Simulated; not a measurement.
`BC=C=O` + `CC=N` → `BN=CC` + `C=C=O` at 700 K and 1 bar (ligand exchange at a B–C bond).

Isolated molecules relaxed with PBE0-D4/def2-TZVP; ΔE leaves out vibrations. CBS: MP2 limit from def2 TZ/QZ plus the TZ coupled-cluster correction, frozen cores. This one scheme is used for every species. Each species was taken in one conformer, which may not be the lowest.

| species | CCSD(T)/CBS energy (Eh) | H − E (kJ/mol) | S (J/(mol·K)) |
| --- | --- | --- | --- |
| `BC=C=O` | -177.84089 | 168.7 | 353.6 |
| `CC=N` | -133.79309 | 226.8 | 331.3 |
| `BN=CC` | -159.20986 | 272.3 | 390.7 |
| `C=C=O` | -152.43640 | 120.8 | 294.6 |

H − E and S are ideal-gas, rigid-rotor, harmonic terms from PBE0-D4/def2-TZVP, for one conformer and one mirror image of each species. 1 Eh = 2625.50 kJ/mol, R = 8.31446 J/(mol·K).

Q: By hand: ΔE, ΔH, ΔS and ΔG.

A: ΔE = (-159.20986) + (-152.43640) − (-177.84089) − (-133.79309) = -0.01228 Eh = -32.2 kJ/mol. Δ(H − E) = 272.3 + 120.8 − 168.7 − 226.8 = -2.4, so ΔH = -34.6 kJ/mol. ΔS = 390.7 + 294.6 − 353.6 − 331.3 = 0.4 J/(mol·K). ΔG = -34.6 − 700 × (0.4)/1000 = -34.9 kJ/mol.

Q: By hand: the equilibrium constant, and the temperature at which ΔG would vanish if ΔH and ΔS stayed fixed.

A: log₁₀ K = −ΔG/(RT ln 10) = 2.6. ΔH and −TΔS have one sign here, so there is no such temperature.

The number of gas molecules stays the same, so ΔS is small and ΔH decides. A doubt of 5 kJ/mol in ΔE shifts log₁₀ K by 0.4 here. Other conformers and mirror images would add mixing entropy, several J/(mol·K) or more a flexible species. These are equilibria of isolated gas molecules and say nothing of rates. Largest T1 diagnostic: 0.017 (customary marks: 0.02 for closed shells, 0.045 for open ones).

ΔS is within the doubt of such terms, so its sign, and with it that verdict, could turn.

Wall-clock times of runs on species here (5 to 10 atoms): PBE0-D4/def2-TZVP relaxation (4 runs), 6 to 25 s each; PBE0-D4/def2-TZVP vibrational analysis (4 runs), 21 s to 1.7 min each. They ran on 2 threads of Arm Neoverse V2 (where recorded). Some hosts were shared, so the times are rough. The program was a development build.
